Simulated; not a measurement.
Coulomb parameter of the 5f shell of the plutonium ion Pu+ in the model configuration [Rn] 5f5 7s1 7p1, as a second difference U = [E(n + 1) + E(n - 1) - 2 E(n)] / (1)^2 with all orbitals relaxed. "Bare": the charge of the atom changes with n. "Screened": the 7p shell takes up the change at fixed total charge, which measures U(5f,5f) + U(7p,7p) - 2 U(5f,7p). All-electron calculation, scalar-relativistic Kohn-Sham, SCAN, spin-unpolarised, spherical densities, finite nucleus; meta-GGA in the generalised Kohn-Sham scheme; Fermi nuclear charge, rms radius 5.8948 fm. Program: a radial shooting solver on a logarithmic mesh with Libxc functionals.

| case | configuration | E - E(n) (eV) |
|---|---|---|
| start | [Rn] 5f5 7s1 7p1 | 0.000 |
| bare +1 | [Rn] 5f6 7s1 7p1 | -8.639 |
| bare -1 | [Rn] 5f4 7s1 7p1 | 20.532 |
| screened +1 | [Rn] 5f6 7s1 | -5.409 |
| screened -1 | [Rn] 5f4 7s1 7p2 | 10.356 |

U(bare) = 11.893 eV, U(screened by 7p) = 4.946 eV, against the Slater integral F0(5f,5f) = 18.957 eV with frozen orbitals.

Run times: 5 timed runs behind this took 0.17 to 0.18 s of wall time each (median 0.18 s), on one thread (processor not recorded).
